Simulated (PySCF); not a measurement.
**Quadrupole couplings in SMILES Ic1cccc(F)c1, C6H4FI**

Mapped SMILES: `[F:1][c:2]1[cH:3][cH:4][cH:5][c:6]([I:7])[cH:8]1` (H(Xn): hydrogen on atom n).

Calculated values (PySCF 2.14.0): field gradients with picture change, BHandHLYP/pcJ-1 (dyall-v2z on I), 2c X2C, spin–orbit coupling included (SNSO), gas phase, Gaussian nuclear model, structure from PBE0-D3(BJ)/def2-SVP.

Quadrupole moments (barn): 127I -0.696.

(1) Give Vzz, the asymmetry η and eQq/h.

(2) Where would the pure NQR of 127I at I7 lie?

(3) What do the heavy atoms' gradients become without picture change?

Answers

(1) 
| nucleus | atoms | Vzz (au) | η | eQq/h (MHz) |
| --- | --- | --- | --- | --- |
| 127I | I7 | 12.853 | 0.03 | -2101.9 |

(2) I = 5/2 and η near 0: ν(±1/2 ↔ ±3/2) = 3/20 |eQq/h| = 315 MHz and ν(±3/2 ↔ ±5/2) = 631 MHz, for the free molecule; solids mostly lie some per cent lower.

(3) 
| atoms | with picture change | without |
| --- | --- | --- |
| I7 | 12.853 | 13.961 |

Vzz in au. Without picture change the untransformed operator acts on decoupled orbitals, whose amplitude near the nucleus is too large.

Timing: the BHandHLYP/pcJ-1 I:dyall-v2z NMR shielding run behind this (12 atoms in its input) took 10 min on one thread of Arm Neoverse V1, with a peak memory of 2.1 GiB. The host was shared, so the time is rough.
